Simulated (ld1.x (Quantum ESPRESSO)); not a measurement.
**PBEsol RRKJ dataset for tin, scalar-relativistic all-electron reference.**

| Item | Value |
| --- | --- |
| Element | tin (Sn) |
| Generator | ld1.x (Quantum ESPRESSO) 7.5 |
| Type | norm-conserving RRKJ (Kleinman–Bylander form) |
| Functional | PBEsol |
| Relativity | scalar-relativistic |
| Frozen core | [Kr] 4d10 |
| Valence charge | 4 |
| Reference configuration | 5s2 5p2 |
| Partial waves | 5s (bound): rc 1.55 bohr; 5p (bound): rc 1.95 bohr; 5d channel at 0.15 Ry: rc 2.00 bohr |
| Local potential | all-electron potential smoothed inside 1.65 bohr (lloc = -1) |
| Core correction | a·sin(br)/r model core inside 1.30 bohr |
| rho0 | 0.01 |

All-electron outer shells of the reference configuration (PBEsol, scalar-relativistic, ld1.x):

| shell | level (eV) | outermost node (bohr) | outermost maximum (bohr) |
| --- | --- | --- | --- |
| 4p | -89.56 | 0.41 | 0.79 |
| 4d | -25.79 | 0.39 | 0.88 |
| 5s | -10.59 | 0.98 | 2.01 |
| 5p | -3.71 | 1.09 | 2.55 |

Is a potential produced?

No. ld1.x (Quantum ESPRESSO) 7.5 stopped with "compute_chi: n is too large": the Bessel-function wave could not be built (negative determinant in compute_phi), and the routine for χ then failed on it.

The run behind this lasted 0.1 s of wall time on one thread (processor not recorded).
